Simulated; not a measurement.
Consider the redistribution: `[OH][Ga]([Br])[O][SiH3]` + `C[O][Al]([Cl])[Cl]` → `C[O][Ga]([OH])[Br]` + `[SiH3][O][Al]([Cl])[Cl]`.

Calculated with an electronic-structure code (gas phase, PBE0-D4/def2-TZVP geometries, no zero-point term in ΔE). CCSD(T)/CBS adds triple-zeta CCSD(T) − MP2 to the extrapolated MP2 energy (def2 sets, frozen cores). DFT in def2-TZVPP. B3LYP here is the variant with VWN-RPA as its local correlation; programs differ in this. For Br, Ga outer-core shells are correlated without core-valence functions, which leaves a few kJ/mol of doubt a bond. Scalar relativity is left out up to krypton. Each species was taken in one conformer, which may not be the lowest.

(1) Is it downhill or uphill in electronic energy at CCSD(T)/CBS, and by how much? (Best estimate.)

(2) What do these levels give: PBE-D4, BLYP-D4, B3LYP-D4, BHLYP-D4, ωB97M-V, B2PLYP, BLYP, LC-ωPBE, RPA@PBE/def2-TZVPP, CCSD(T)/def2-TZVPP, SCS-MP2/def2-QZVPP, MP2/CBS(def2)? (Best estimate.)

Largest T1 diagnostic among the species: 0.012.

Answers

(1) Computed: Downhill: ΔE = -8.5 kJ/mol.

(2) The program gave: PBE-D4 -7.6, BLYP-D4 -8.3, B3LYP-D4 -7.7, BHLYP-D4 -6.7, ωB97M-V -6.9, B2PLYP -8.2, BLYP -9.4, LC-ωPBE -7.3, RPA@PBE/def2-TZVPP -7.5, CCSD(T)/def2-TZVPP -7.6, SCS-MP2/def2-QZVPP -7.9, MP2/CBS(def2) -8.4 kJ/mol.

Leaving LDA and LC-ωPBE aside and taking each functional with its dispersion term where it has one, the values, not all of them listed here, spread over 1.9 kJ/mol, from B97M-V to BHLYP-D4.

Wall-clock times of runs on species here (8 to 9 atoms): BLYP-D4/def2-TZVPP single point (4 runs), 1.8 to 4.9 s each on 2 to 4 threads; PBE0-D4/def2-TZVP vibrational analysis (4 runs), 37 s to 9.2 min each on 2 to 4 threads, plus one NVIDIA H100 GPU for 3 of the runs. They ran on AMD EPYC 7R13 or Arm Neoverse V1 (where recorded). Some hosts and some GPUs were shared with other jobs. The program was a development build.
